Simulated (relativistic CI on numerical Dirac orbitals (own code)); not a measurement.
Inner-shell lines of Lv¹¹²⁺

These numbers are calculated, not measured: Dirac-Coulomb-Breit CI, separate exchange-only KLI orbitals for each configuration, QED by a radiative potential, valence Slater integrals scaled by 0.9 (own radial code, finite nucleus).

Configurations in the expansion: 1s2 2s2, 1s 2s2 2p, 1s 2s2 3p, 1s2 2s 2p, 1s 2s 2p2, 1s 2s 2p 3p. Levels of other configurations are missing.

The table holds the strongest lines. The upper levels have an inner-shell vacancy. Auger decay, open to those above the ionisation limit, is not computed, and radiative decays to configurations outside the model are missing too. Absolute energies can be off by a few tenths of a per cent, and at this charge the scaling can make term splittings too narrow, so close lines can change order. LS names give the leading component, which can be well under half, for lower levels too. Brackets number the levels in order of energy.

```
    λ (Å)                  Upper                Lower   A (s⁻¹)  gA (s⁻¹)
 0.073358     1s 2s 2p2 5P_1 [7]  1s2 2s 2p 3P°_1 [3]  7.73e+16  2.32e+17
0.0733467     1s 2s 2p2 5P_1 [7]  1s2 2s 2p 3P°_0 [2]  3.88e+16  1.17e+17
0.0732863    1s 2s 2p2 3D_3 [10]  1s2 2s 2p 3P°_2 [4]  7.72e+16  5.41e+17
0.0732813    1s 2s 2p2 5P_1 [12]  1s2 2s 2p 1P°_1 [5]  4.19e+16  1.26e+17
0.0732798    1s 2s2 2p 3P°_1 [6]     1s2 2s2 1S_0 [1]  7.85e+16  2.35e+17
0.0732504    1s 2s 2p2 5P_2 [11]  1s2 2s 2p 3P°_2 [4]  5.97e+16  2.98e+17
0.0732453    1s 2s 2p2 3D_2 [14]  1s2 2s 2p 1P°_1 [5]  4.50e+16  2.25e+17
0.0732099    1s 2s 2p2 3D_1 [16]  1s2 2s 2p 1P°_1 [5]  3.25e+16  9.76e+16
0.0732098    1s 2s 2p2 5P_1 [12]  1s2 2s 2p 3P°_2 [4]  3.35e+16  1.01e+17
0.0731358     1s 2s 2p2 3P_0 [9]  1s2 2s 2p 3P°_1 [3]  1.13e+17  1.13e+17
0.0730431    1s 2s 2p2 1D_2 [18]  1s2 2s 2p 1P°_1 [5]  1.92e+16  9.62e+16
0.0729721    1s 2s 2p2 1D_2 [18]  1s2 2s 2p 3P°_2 [4]  1.60e+16  8.02e+16
0.0676056    1s 2s 2p2 5P_2 [11]  1s2 2s 2p 3P°_1 [3]  3.80e+16  1.90e+17
 0.067571    1s 2s 2p2 5P_1 [12]  1s2 2s 2p 3P°_1 [3]  8.05e+16  2.42e+17
0.0675488    1s 2s 2p2 3P_0 [13]  1s2 2s 2p 3P°_1 [3]  1.09e+17  1.09e+17
0.0675404    1s 2s 2p2 3D_2 [14]  1s2 2s 2p 3P°_1 [3]  2.48e+16  1.24e+17
0.0675007    1s 2s 2p2 3D_1 [16]  1s2 2s 2p 3P°_0 [2]  9.52e+16  2.86e+17
0.0674247    1s 2s 2p2 5P_3 [20]  1s2 2s 2p 3P°_2 [4]  2.82e+16  1.98e+17
0.0674045   1s 2s2 2p 1P°_1 [17]     1s2 2s2 1S_0 [1]  1.11e+17  3.32e+17
0.0673762    1s 2s 2p2 1P_1 [23]  1s2 2s 2p 1P°_1 [5]  1.39e+17  4.17e+17
0.0673684    1s 2s 2p2 1D_2 [18]  1s2 2s 2p 3P°_1 [3]  4.58e+16  2.29e+17
 0.067362    1s 2s 2p2 3P_2 [21]  1s2 2s 2p 3P°_2 [4]  1.26e+17  6.29e+17
0.0673359    1s 2s 2p2 3S_1 [22]  1s2 2s 2p 3P°_2 [4]  6.89e+16  2.07e+17
0.0673158    1s 2s 2p2 1P_1 [23]  1s2 2s 2p 3P°_2 [4]  2.73e+16  8.20e+16
0.0672508    1s 2s 2p2 3P_2 [24]  1s2 2s 2p 1P°_1 [5]  3.84e+16  1.92e+17
0.0671906    1s 2s 2p2 3P_2 [24]  1s2 2s 2p 3P°_2 [4]  2.38e+16  1.19e+17
0.0605102  1s 2s 2p 3p 3D_3 [44]  1s2 2s 2p 3P°_2 [4]  1.32e+16  9.27e+16
0.0594239  1s 2s 2p 3p 3P_2 [35]  1s2 2s 2p 3P°_1 [3]  1.61e+16  8.07e+16
0.0594196  1s 2s 2p 3p 3S_1 [36]  1s2 2s 2p 3P°_1 [3]  2.76e+16  8.29e+16
0.0593624  1s 2s 2p 3p 3D_1 [39]  1s2 2s 2p 3P°_0 [2]  3.25e+16  9.76e+16
0.0592574  1s 2s 2p 3p 3P_2 [53]  1s2 2s 2p 3P°_2 [4]  1.81e+16  9.05e+16
0.0592566   1s 2s2 3p 1P°_1 [41]     1s2 2s2 1S_0 [1]  3.29e+16  9.88e+16
0.0592524  1s 2s 2p 3p 5P_3 [54]  1s2 2s 2p 3P°_2 [4]  1.53e+16  1.07e+17
 0.059246  1s 2s 2p 3p 3P_1 [55]  1s2 2s 2p 3P°_2 [4]  3.04e+16  9.12e+16
0.0592383  1s 2s 2p 3p 3D_2 [42]  1s2 2s 2p 3P°_1 [3]  1.63e+16  8.16e+16
```

Timing: the calculation behind this took 0.28 s on one thread (processor not recorded).
